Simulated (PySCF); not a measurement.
# Assignment exercise: C4H9NOSi2

Molfile (atoms numbered from 1):
```
C4H9NOSi2
     RDKit          3D

 17 17  0  0  0  0  0  0  0  0999 V2000
   -2.1979    1.0937    2.4231 N   0  0  0  0  0  0  0  0  0  0  0  0
   -2.0678    0.7154    1.3505 C   0  0  0  0  0  0  0  0  0  0  0  0
   -1.8460    0.2392    0.0166 C   0  0  1  0  0  0  0  0  0  0  0  0
   -0.8380    1.1283   -0.7611 C   0  0  0  0  0  0  0  0  0  0  0  0
    0.2570   -0.3913   -1.1404 Si  0  0  1  0  0  4  0  0  0  0  0  0
    1.7655   -0.3673   -0.5709 O   0  0  0  0  0  0  0  0  0  0  0  0
    2.9253   -0.2197    0.5691 Si  0  0  0  0  0  4  0  0  0  0  0  0
   -1.0947   -1.1196   -0.0025 C   0  0  0  0  0  0  0  0  0  0  0  0
   -2.8063    0.1744   -0.5006 H   0  0  0  0  0  0  0  0  0  0  0  0
   -0.3823    1.8812   -0.1186 H   0  0  0  0  0  0  0  0  0  0  0  0
   -1.2996    1.6500   -1.5959 H   0  0  0  0  0  0  0  0  0  0  0  0
    0.3777   -0.8677   -2.5102 H   0  0  0  0  0  0  0  0  0  0  0  0
    4.0918    0.2144   -0.1923 H   0  0  0  0  0  0  0  0  0  0  0  0
    2.4886    0.7667    1.5532 H   0  0  0  0  0  0  0  0  0  0  0  0
    3.0837   -1.5463    1.1598 H   0  0  0  0  0  0  0  0  0  0  0  0
   -0.7545   -1.4074    0.9919 H   0  0  0  0  0  0  0  0  0  0  0  0
   -1.7095   -1.9318   -0.3826 H   0  0  0  0  0  0  0  0  0  0  0  0
  1  2  3  0
  2  3  1  0
  3  4  1  0
  4  5  1  0
  5  6  1  0
  6  7  1  0
  5  8  1  0
  8  3  1  0
  3  9  1  6
  4 10  1  0
  4 11  1  0
  5 12  1  6
  7 13  1  0
  7 14  1  0
  7 15  1  0
  8 16  1  0
  8 17  1  0
M  END
```

- coordinates at the GFN2-xTB level
- GIAO PBE0/pcSseg-1 shieldings
- run in PySCF
- no solvent model, non-relativistic Hamiltonian, averaged over atoms made equivalent by symmetry, fast rotation or ring inversion, single conformer

Chemical shifts δ = σref − σ; 13C (186.93 ppm) and 1H (31.72 ppm) vs TMS, all at this level.

**Question.** Assign these signals to the numbered atoms. 13C{1H} NMR (computed): δ 129.5, 31.2, 14.5.

**Answer.** 
| δ (ppm) | atoms | environment | reason |
| --- | --- | --- | --- |
| 129.5 | C2 | nitrile carbon | C≡N carbons fall here, among the sp2 signals but without a proton |
| 31.2 | C4/C8 | sp3 CH2 bonded to Si | – |
| 14.5 | C3 | sp3 CH α to a nitrile | saturated and bonded to C and H only |

**Question.** Assign these signals to the numbered atoms. 1H NMR (300 MHz, computed): δ 5.40 (m, 1H), 5.26 (s, 3H), 2.70 (m, 1H), 2.15 (m, 2H), 2.13 (m, 2H).

**Answer.** 
5.40 → H12, hydrogen on a silicon bonded to 2 C, O, in a 4-membered ring
5.26 → H13/H14/H15, hydrogen on a silicon bonded to O
2.70 → H9, hydrogen on an sp3 CH α to a nitrile
2.15 → H11/H17, hydrogen on an sp3 CH2 bonded to Si
2.13 → H10/H16, hydrogen on an sp3 CH2 bonded to Si

H11/H17 and H10/H16 lie closer than the usual error of such a calculation, so a measured spectrum could show them in the other order.

Shifts are as computed. Against solution values, carbons near 30 ppm lie about +3 ppm off and those near 130 ppm about +5 ppm. Of 1211 compounds with measured shifts, 218 miss one by over three times the rms of a fit or turn the order of signals round; such compounds aren't used in these exercises. Multiplicities follow the n + 1 count of equivalent neighbours, as no J values were calculated; m marks all less simple cases, F and P coupling included.

The PBE0/pcSseg-1 NMR shielding run behind this (17 atoms in its input) took 38 s on one thread of Arm Neoverse V2, with a peak memory of 0.85 GiB. The host was shared with other jobs.
